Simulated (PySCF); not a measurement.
Al2(mu-NH2)2(Br)4 (Al2Br4H4N2), SMILES [Al]([NH2])([Br])[Br].[Br][Al]([NH2])[Br] (of the two monomers; the molecule is their bridged dimer), neutral, multiplicity 1.

Geometry: B3LYP-D3(BJ)/def2-SVP. The isomer is the one that the SMILES or the coordinates give; other isomers of the formula were not compared. Other conformers were not sampled.

Two levels are set side by side: TDA-PBE/def2-SVP (PySCF) and TDA-LC-ωPBE/def2-SVP (PySCF). Vertical, same geometry. The lowest singlet is HOMO→LUMO 99 % with PBE and HOMO→LUMO 59 %, HOMO−1→LUMO+4 26 % with the other functional; states are paired by order. Differences are taken from unrounded values.

| quantity | TDA-LC-ωPBE | TDA-PBE | TDA-PBE minus TDA-LC-ωPBE |
|---|---|---|---|
| lowest singlet excitation (eV) | 7.91 | 5.94 | -1.97 |
| lowest triplet excitation (TDA) (eV) | 7.38 | 5.81 | -1.56 |
| first bright state (f over 0.05) (eV) | 8.00 | 6.26 | -1.74 |
| its oscillator strength | 0.13 | 0.09 | -0.03 |

Functionals without exact exchange tend to place singlet excitations lower, as here. Differences between two approximate levels are no errors against the true value.

Rough cost on one machine, each run with all the roots and properties that it gave: TDA-LC-ωPBE against TDA-PBE about 5 times.
